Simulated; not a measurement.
Effect of the nuclear size on the radium ion Ra+, [Rn] 7s1. All-electron calculation, Dirac Kohn-Sham, PBE, spin-unpolarised, spherical densities, finite nucleus; Fermi nuclear charge, rms radius 5.7211 fm. Program: a radial shooting solver on a logarithmic mesh with Libxc functionals. The rms radius is varied about that value; shifts are against it.

rms radius (fm) = 4.8515: total energy shift (eV) -69.6; density at nucleus (e/bohr^3) 4.823e+06; 1s1/2 shift (meV) -27300; 2s1/2 shift (meV) -4400; 6s1/2 shift (meV) -10.3; 6p1/2 shift (meV) 0.944; 7s1/2 shift (meV) -1.14; 7p1/2 (empty) shift (meV) 0.338
rms radius (fm) = 5.4637: total energy shift (eV) -21.2; density at nucleus (e/bohr^3) 4.54e+06; 1s1/2 shift (meV) -8300; 2s1/2 shift (meV) -1340; 6s1/2 shift (meV) -3.14; 6p1/2 shift (meV) 0.287; 7s1/2 shift (meV) -0.346; 7p1/2 (empty) shift (meV) 0.103
rms radius (fm) = 5.7211: total energy shift (eV) 0; density at nucleus (e/bohr^3) 4.434e+06; 1s1/2 shift (meV) 0.000; 2s1/2 shift (meV) 0.000; 6s1/2 shift (meV) 0.000; 6p1/2 shift (meV) 0.000; 7s1/2 shift (meV) 0.000; 7p1/2 (empty) shift (meV) 0.000
rms radius (fm) = 6.0529: total energy shift (eV) 28.0; density at nucleus (e/bohr^3) 4.308e+06; 1s1/2 shift (meV) 11000; 2s1/2 shift (meV) 1770; 6s1/2 shift (meV) 4.15; 6p1/2 shift (meV) -0.379; 7s1/2 shift (meV) 0.458; 7p1/2 (empty) shift (meV) -0.136
rms radius (fm) = 6.3218: total energy shift (eV) 51.3; density at nucleus (e/bohr^3) 4.214e+06; 1s1/2 shift (meV) 20100; 2s1/2 shift (meV) 3240; 6s1/2 shift (meV) 7.60; 6p1/2 shift (meV) -0.693; 7s1/2 shift (meV) 0.838; 7p1/2 (empty) shift (meV) -0.248

Slopes of the eigenvalues against <r^2> in GHz/fm^2, as finite differences over the two radii next to the reference (eigenvalue slopes, not the field-shift constants of lines): 1s1/2 687000, 2s1/2 111000, 6s1/2 260, 6p1/2 -23.7, 7s1/2 28.6, 7p1/2 (empty) -8.49.

Time and hardware: 5 timed runs behind this took 0.21 s of wall time each, on one thread (processor not recorded).
